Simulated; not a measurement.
Am68+, 27 electrons, occupied as [Ar] 3d9.

Method: scalar-relativistic Kohn-Sham, BLYP, spin-polarised, spherical densities, finite nucleus; open shells are filled with parallel spins first (spin-orbit coupling, left out, can overturn this in heavy ions); Fermi nuclear charge, rms radius 5.9048 fm; computed with a radial shooting solver on a logarithmic mesh with Libxc functionals.

Energy parts (eV):
part                       energy
total                  -706042.72
kinetic                 859982.92
electron-nucleus      -1654781.94
Hartree                  97534.98
exchange-correlation     -8778.68

Orbitals (lengths in bohr, moments of r in powers of bohr; r(max) is where P^2 peaks; r(90%) holds 90 % of the orbital's charge):
orbital,occ.,eigenvalue (eV),r(90%),<1/r>,<r^2>,r(max)
1s up,1,-130092.3,0.0242,130.0,0.0002389,0.007662
1s down,1,-130092.3,0.0242,130.0,0.0002388,0.007662
2s up,1,-28320.58,0.0851,30.76,0.003532,0.04589
2s down,1,-28315.35,0.0851,30.76,0.003531,0.04588
2p up,3,-24097.33,0.0836,25.25,0.003203,0.03953
2p down,3,-24092.76,0.0836,25.25,0.003202,0.03952
3s up,1,-10341.21,0.202,11.60,0.02168,0.1286
3s down,1,-10334.53,0.202,11.59,0.02169,0.1286
3p up,3,-9156.795,0.210,10.07,0.02310,0.1314
3p down,3,-9150.368,0.210,10.07,0.02312,0.1314
3d up,5,-8242.137,0.196,9.307,0.01887,0.1068
3d down,4,-8234.215,0.196,9.305,0.01889,0.1068
4s up,0,-5231.046,0.382,5.762,0.08181,0.2675
4s down,0,-5228.319,0.382,5.759,0.08187,0.2676
4p up,0,-4780.034,0.402,5.169,0.08989,0.2804
4p down,0,-4777.499,0.402,5.166,0.08997,0.2805

The highest occupied level is 3d down at -8234.2 eV. The spin density at the nucleus is -78.7 e/bohr^3 (1s -11.2, 2s -181.3, 3s 113.9). The electron density at the nucleus is 8.683e+06 e/bohr^3 (large components only). Spin moment in Bohr magnetons: 1. Summed over all electrons, <r^2> = 0.3787 bohr^2, which gives a Langevin (diamagnetic) susceptibility term of -0.3 x 10^-6 cm^3/mol.

Cost: the run behind this needed 0.2 s of wall time on one thread (processor not recorded).
